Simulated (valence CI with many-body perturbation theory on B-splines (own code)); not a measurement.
**Forbidden lines of No LIII**

Level of theory: configuration interaction combined with many-body perturbation theory (CI+MBPT): four valence electrons over a frozen Dirac-Fock core [Kr] 4d10, radial functions for each j: 8 s, 8 p, 9 d, 9 f, 6 g, 3 h, 2 i, with the one-electron correlation potential Σ1 (screened to all orders), the two-electron term Σ2, the three-electron term Σ3, Breit, model QED; selected single and double excitations, second order for the rest, scaled by the run's own slope (own B-spline code, finite nucleus).

No measured spectrum was set against this ion. As an estimate, large intervals hold to a few tenths of a per cent, small ones and those within an open d or f shell to about a per cent. Core correlation moves these levels by up to 13000 cm⁻¹, and in measured spectra 5 to 20 % of such shifts remained as error; rates that hang on mixing are uncertain with them. Only levels of the ground parity were solved; by the run's estimate the other parity begins above the list, which can be wrong where configurations are misplaced.

Lines 1 to 50 of 120 in falling wavelength, among levels below 641730 cm⁻¹, chosen from the decays that carry over 1 % of a level's rate. Wavelengths and rates use the calculated energies. Electric multipoles are in the length gauge, E1 and E2 with the static RPA response of the core. S is in atomic units (e²a₀⁴ for E2 and M2, e²a₀⁶ for E3), for M1 in squared Bohr magnetons. Weak lines are less certain than strong ones. Lines between different terms over intervals too small for the method are left out, as are lines whose strength nearly cancels.

Levels are named by their leading jj configuration (3d3/2^4 stands for four electrons in 3d with j = 3/2), which in mixed levels can hold well under half, so a name can repeat and another be missing. Letters in brackets count levels of one name in rising energy.

| λ vac (nm) | Upper | Lower | Type | A (s⁻¹) | S (a.u.) |
| --- | --- | --- | --- | --- | --- |
| 1865 | (4f5/2^3 4f7/2) J=8 | (4f5/2^3 4f7/2) J=7 | M1 | 1.21e+00 | 4.94e+00 |
| 1226 | (4f5/2^3 4f7/2) J=7 | (4f5/2^3 4f7/2) J=6 [a] | M1 | 7.68e+00 | 7.88e+00 |
| 361.0 | (4f5/2^3 4f7/2) J=5 [c] | (4f5/2^3 4f7/2) J=4 [c] | M1 | 1.97e+02 | 3.79e+00 |
| 327.4 | (4f5/2^3 4f7/2) J=3 [c] | (4f5/2^3 4f7/2) J=4 [c] | M1 | 3.47e+02 | 3.16e+00 |
| 215.9 | (4f5/2^3 4f7/2) J=6 [a] | (4f5/2^3 4f7/2) J=5 [a] | M1 | 1.99e+03 | 9.68e+00 |
| 199.9 | (4f5/2^2 4f7/2^2) J=8 [b] | (4f5/2^2 4f7/2^2) J=7 [a] | M1 | 1.01e+03 | 5.11e+00 |
| 193.2 | (4f5/2^4) J=2 | (4f5/2^4) J=4 | E2 | 3.77e-02 | 4.54e-03 |
| 193.1 | (4f5/2^3 4f7/2) J=2 [c] | (4f5/2^3 4f7/2) J=1 [b] | M1 | 2.22e+03 | 2.96e+00 |
| 188.6 | (4f5/2^3 4f7/2) J=5 [b] | (4f5/2^3 4f7/2) J=6 [a] | M1 | 3.70e+02 | 1.01e+00 |
| 158.4 | (4f5/2^3 4f7/2) J=4 [b] | (4f5/2^3 4f7/2) J=3 [b] | M1 | 2.09e+03 | 2.77e+00 |
| 144.6 | (4f5/2^3 4f7/2) J=5 [b] | (4f5/2^3 4f7/2) J=4 [a] | M1 | 1.95e+03 | 2.41e+00 |
| 137.9 | (4f5/2^3 4f7/2) J=5 [c] | (4f5/2^3 4f7/2) J=4 [b] | M1 | 2.41e+03 | 2.58e+00 |
| 136.0 | (4f5/2^3 4f7/2) J=4 [b] | (4f5/2^3 4f7/2) J=3 [a] | M1 | 3.54e+02 | 2.97e-01 |
| 132.7 | (4f5/2^3 4f7/2) J=3 [c] | (4f5/2^3 4f7/2) J=4 [b] | M1 | 4.22e+02 | 2.56e-01 |
| 131.9 | (4f5/2^3 4f7/2) J=4 [c] | (4f5/2^3 4f7/2) J=5 [b] | M1 | 1.40e+03 | 1.08e+00 |
| 124.0 | (4f5/2^3 4f7/2) J=6 [b] | (4f5/2^3 4f7/2) J=5 [b] | M1 | 7.47e+02 | 6.86e-01 |
| 112.6 | (4f5/2^2 4f7/2^2) J=6 [b] | (4f5/2^2 4f7/2^2) J=6 [a] | M1 | 1.99e+03 | 1.37e+00 |
| 100.7 | (4f5/2^3 4f7/2) J=5 [b] | (4f5/2^3 4f7/2) J=5 [a] | M1 | 1.58e+03 | 6.56e-01 |
| 99.88 | (4f5/2^3 4f7/2) J=4 [b] | (4f5/2^3 4f7/2) J=4 [a] | M1 | 3.78e+02 | 1.26e-01 |
| 96.60 | (4f5/2^3 4f7/2) J=5 [c] | (4f5/2^3 4f7/2) J=5 [b] | M1 | 1.01e+03 | 3.71e-01 |
| 92.61 | (4f5/2^3 4f7/2) J=4 [c] | (4f5/2^3 4f7/2) J=3 [b] | M1 | 1.43e+04 | 3.79e+00 |
| 89.47 | (4f5/2^4) J=0 | (4f5/2^4) J=2 | E2 | 7.91e+00 | 4.05e-03 |
| 88.86 | (4f5/2^2 4f7/2^2) J=5 [b] | (4f5/2^3 4f7/2) J=6 [b] | M1 | 1.80e+03 | 5.16e-01 |
| 79.67 | (4f5/2^3 4f7/2) J=6 [b] | (4f5/2^3 4f7/2) J=7 | M1 | 1.46e+03 | 3.57e-01 |
| 79.16 | (4f5/2^3 4f7/2) J=2 [c] | (4f5/2^3 4f7/2) J=2 [b] | M1 | 4.56e+03 | 4.19e-01 |
| 79.11 | (4f5/2^3 4f7/2) J=3 [c] | (4f5/2^3 4f7/2) J=2 [b] | M1 | 1.37e+03 | 1.76e-01 |
| 77.98 | (4f5/2^2 4f7/2^2) J=4 [c] | (4f5/2^3 4f7/2) J=4 [c] | M1 | 1.09e+04 | 1.73e+00 |
| 77.07 | (4f5/2^2 4f7/2^2) J=3 [b] | (4f5/2^3 4f7/2) J=4 [c] | M1 | 3.79e+03 | 4.50e-01 |
| 76.74 | (4f5/2^3 4f7/2) J=4 [b] | (4f5/2^3 4f7/2) J=5 [a] | M1 | 6.36e+02 | 9.59e-02 |
| 74.81 | (4f5/2^3 4f7/2) J=6 [b] | (4f5/2^3 4f7/2) J=6 [a] | M1 | 1.52e+02 | 3.06e-02 |
| 73.15 | (4f5/2^2 4f7/2^2) J=0 [a] | (4f5/2^3 4f7/2) J=1 [b] | M1 | 9.00e+03 | 1.31e-01 |
| 72.23 | (4f5/2^3 4f7/2) J=2 [c] | (4f5/2^3 4f7/2) J=3 [b] | M1 | 3.73e+02 | 2.61e-02 |
| 72.19 | (4f5/2^3 4f7/2) J=3 [c] | (4f5/2^3 4f7/2) J=3 [b] | M1 | 3.82e+03 | 3.73e-01 |
| 68.99 | (4f5/2^3 4f7/2) J=4 [c] | (4f5/2^3 4f7/2) J=4 [a] | M1 | 4.63e+03 | 5.07e-01 |
| 68.85 | (4f5/2^3 4f7/2) J=2 [c] | (4f5/2^3 4f7/2) J=2 [a] | M1 | 2.40e+03 | 1.45e-01 |
| 68.81 | (4f5/2^3 4f7/2) J=3 [c] | (4f5/2^3 4f7/2) J=2 [a] | M1 | 4.85e+03 | 4.10e-01 |
| 67.19 | (4f5/2^3 4f7/2) J=2 [c] | (4f5/2^3 4f7/2) J=3 [a] | M1 | 1.80e+03 | 1.01e-01 |
| 67.15 | (4f5/2^3 4f7/2) J=3 [c] | (4f5/2^3 4f7/2) J=3 [a] | M1 | 3.68e+02 | 2.89e-02 |
| 65.32 | (4f5/2^2 4f7/2^2) J=5 [a] | (4f5/2^3 4f7/2) J=5 [b] | M1 | 3.31e+04 | 3.76e+00 |
| 65.02 | (4f5/2^2 4f7/2^2) J=4 [b] | (4f5/2^3 4f7/2) J=4 [b] | M1 | 1.19e+04 | 1.09e+00 |
| 63.88 | (4f5/2^3 4f7/2) J=5 [c] | (4f5/2^3 4f7/2) J=6 [a] | M1 | 1.03e+03 | 1.10e-01 |
| 62.89 | (4f5/2^2 4f7/2^2) J=6 [a] | (4f5/2^3 4f7/2) J=6 [a] | M1 | 3.18e+04 | 3.81e+00 |
| 60.19 | (4f5/2^3 4f7/2) J=1 [b] | (4f5/2^4) J=0 | M1 | 1.17e+05 | 2.84e+00 |
| 60.05 | (4f5/2^3 4f7/2) J=1 [a] | (4f5/2^4) J=2 | M1 | 9.05e+04 | 2.18e+00 |
| 57.92 | (4f5/2^3 4f7/2) J=5 [c] | (4f5/2^3 4f7/2) J=4 [a] | M1 | 3.40e+03 | 2.69e-01 |
| 57.78 | (4f5/2^2 4f7/2^2) J=4 [c] | (4f5/2^3 4f7/2) J=4 [b] | M1 | 8.38e+03 | 5.40e-01 |
| 57.28 | (4f5/2^2 4f7/2^2) J=3 [b] | (4f5/2^3 4f7/2) J=4 [b] | M1 | 2.94e+04 | 1.44e+00 |
| 57.09 | (4f5/2^3 4f7/2) J=4 [c] | (4f5/2^3 4f7/2) J=5 [a] | M1 | 3.54e+02 | 2.20e-02 |
| 56.98 | (4f5/2^3 4f7/2) J=3 [c] | (4f5/2^3 4f7/2) J=4 [a] | M1 | 4.85e+02 | 2.33e-02 |
| 56.87 | (4f5/2^3 4f7/2) J=5 [a] | (4f5/2^4) J=4 | M1 | 1.94e+05 | 1.46e+01 |

Time and hardware: the run behind this took 4.4 min of wall time on one thread of Intel Xeon at 2.3 GHz. The host was shared with other jobs.
